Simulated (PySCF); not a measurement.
These compounds are isomers of formula C₈H₁₁P.

A. `CP(C)c1ccccc1`
B. `InChI=1S/C8H11P/c1-4-8-5-9-7(3)6(8)2/h4-5,9H,1H2,2-3H3`
C. `InChI=1S/C8H11P/c1-4-9-6-5-7(2)8(9)3/h4-6H,1H2,2-3H3`

Spectrum 1. ¹H NMR (400 MHz, computed): δ 6.88 (m, 1H), 6.84 (m, 1H), 6.16 (m, 1H), 5.53 (m, 1H), 5.09 (m, 1H), 2.28 (m, 3H), 2.19 (s, 3H). ¹³C{¹H} NMR (computed): δ 159.6 (C), 150.4 (C), 147.7 (C), 138.7 (CH), 128.7 (CH), 122.5 (CH2), 16.6 (CH3), 15.8 (CH3).

Spectrum 2. ¹H NMR (400 MHz, computed): δ 7.09 (m, 1H), 6.76 (m, 1H), 6.65 (m, 1H), 5.69 (m, 1H), 5.61 (m, 1H), 2.25 (m, 3H), 2.15 (s, 3H). ¹³C{¹H} NMR (computed): δ 151.2 (CH), 148.8 (C), 146.6 (C), 141.2 (CH), 138.4 (CH), 126.8 (CH2), 16.8 (CH3), 15.3 (CH3).

Spectrum 3. ¹H NMR (400 MHz, computed): δ 7.60 (m, 2H), 7.53 (m, 2H), 7.47 (m, 1H), 1.30 (m, 6H). ¹³C{¹H} NMR (computed): δ 153.3 (C), 134.4 (CH), 133.6 (CH), 131.9 (CH), 18.5 (CH3).

Computational details: GIAO PBE0/pcSseg-1 shieldings, GFN2-xTB structure, in PySCF (single conformer, in vacuum, non-relativistic Hamiltonian, averaged over atoms made equivalent by symmetry, fast rotation or ring inversion).

Chemical shifts δ = σref − σ; ¹H and ¹³C vs TMS, all at this level. Splittings of carbon signals by F and P are missing where no couplings were computed. Where no couplings were computed, multiplicities follow the n + 1 count of equivalent neighbours, and m marks all less simple cases (inequivalent or close neighbours, rings, F or P nearby). Shifts are as computed. Against solution values, carbons near 30 ppm lie about +3 ppm off and those near 130 ppm about +5 ppm. Of 1211 compounds with measured shifts, 218 miss one by over three times the rms of a fit or turn the order of signals round; such compounds aren't used in these exercises.

**Question.** Match each spectrum to its structure.

**Answer.** 1–B, 2–C, 3–A.

- Spectrum 1 (B): 8 ¹³C signals; δC 138.7 is an alkene CH; δC 122.5 is a terminal =CH2 carbon.
- Spectrum 2 (C): 8 ¹³C signals; δC 141.2 is an alkene CH; δC 126.8 is a terminal =CH2 carbon.
- Spectrum 3 (A): 5 ¹³C signals; δC 134.4 is an aromatic CH; δC 133.6 is an aromatic CH.

Cost: 3 timed runs behind this (PBE0/pcSseg-1 NMR shielding; inputs of 20 atoms) took 49 s to 2.5 min of wall time each, on one thread of Arm Neoverse V2 or Intel Xeon Platinum 8259CL (where recorded). Some hosts were shared with other jobs.
